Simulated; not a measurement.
CH₆OSiSn, SMILES `[OH][SnH]1[CH2][SiH2]1`. Total charge 0; spin multiplicity 1. Correlated methods include outer-core shells of Sn, which these sets cover unevenly. Sn takes the def2 core potential.

| atom | x (Å) | y (Å) | z (Å) |
| --- | --- | --- | --- |
| O1 | 1.756 | -1.135 | 1.461 |
| Sn2 | 0.769 | -0.909 | -0.233 |
| C3 | 0.056 | 1.179 | -0.410 |
| Si4 | -1.480 | 0.125 | -0.228 |
| H5 | 1.199 | -1.496 | 2.153 |
| H6 | 1.800 | -1.453 | -1.464 |
| H7 | 0.213 | 1.684 | -1.361 |
| H8 | 0.308 | 1.819 | 0.433 |
| H9 | -2.237 | 0.212 | 1.046 |
| H10 | -2.383 | -0.024 | -1.396 |

Question: Give the diagnostics of a CCSD(T)/def2-TZVPP run (frozen core). (Estimate.)

Answer: The calculation gave: T1 = 0.0143, largest single amplitude 0.020, largest double 0.045, (T) share of the correlation energy 3.7 %, 10 CCSD cycles. The RHF solution is stable towards an unrestricted one. T1 lies under the customary mark of 0.02 for closed shells.
